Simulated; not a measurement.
Values are calculated unless marked as measured or tabulated.
Neutral curium, configuration [Rn] 5f8 6d1 7s1 (not the ground configuration).

Level of theory: Dirac Kohn-Sham, RPBE, spin-unpolarised, spherical densities, point nucleus; open shells fill j = l - 1/2 first (a radial shooting solver on a logarithmic mesh with Libxc functionals).

Energy parts (eV):
part                       energy
total                  -853548.71
kinetic                1075026.56
electron-nucleus      -2230878.55
Hartree                 316444.82
exchange-correlation    -14141.55

Orbitals (lengths in bohr, moments of r in powers of bohr):
orbital,occ.,eigenvalue (eV),<r^2>,<1/r>
1s1/2,2,-128641.0,0.0002309,133.4
2s1/2,2,-24417.08,0.003379,34.02
2p1/2,2,-23564.15,0.002308,33.86
2p3/2,4,-18819.75,0.003469,23.94
3s1/2,2,-6245.021,0.02190,12.30
3p1/2,2,-5859.604,0.01961,12.17
3p3/2,4,-4754.004,0.02568,9.546
3d3/2,4,-4158.863,0.01916,9.450
3d5/2,6,-3940.418,0.02076,8.946
4s1/2,2,-1628.799,0.1007,5.272
4p1/2,2,-1453.391,0.09996,5.152
4p3/2,4,-1158.982,0.1265,4.251
4d3/2,4,-884.4431,0.1245,4.075
4d5/2,6,-831.1711,0.1327,3.898
4f5/2,6,-469.7073,0.1232,3.647
4f7/2,8,-455.3259,0.1271,3.580
5s1/2,2,-366.3275,0.4214,2.367
5p1/2,2,-296.2180,0.4538,2.251
5p3/2,4,-223.1118,0.5749,1.912
5d3/2,4,-121.2706,0.7117,1.691
5d5/2,6,-110.4009,0.7630,1.622
5f5/2,6,-2.8811,2.156,1.061
5f7/2,2,-1.6017,2.472,1.020
6s1/2,2,-51.5548,2.074,0.9848
6p1/2,2,-31.2823,2.634,0.8665
6p3/2,4,-20.0621,3.680,0.7158
6d3/2,1,-1.0012,20.18,0.3547
6d5/2,0,-0.6611,28.65,0.3062
7s1/2,1,-3.6496,19.70,0.3029

The highest occupied level is 6d3/2 at -1.001 eV. Summed over all electrons, <r^2> = 97.74 bohr^2, which gives a Langevin (diamagnetic) susceptibility term of -77.4 x 10^-6 cm^3/mol.

The run behind this took 0.3 s on one thread of Arm Neoverse V2. The host was shared with other jobs.
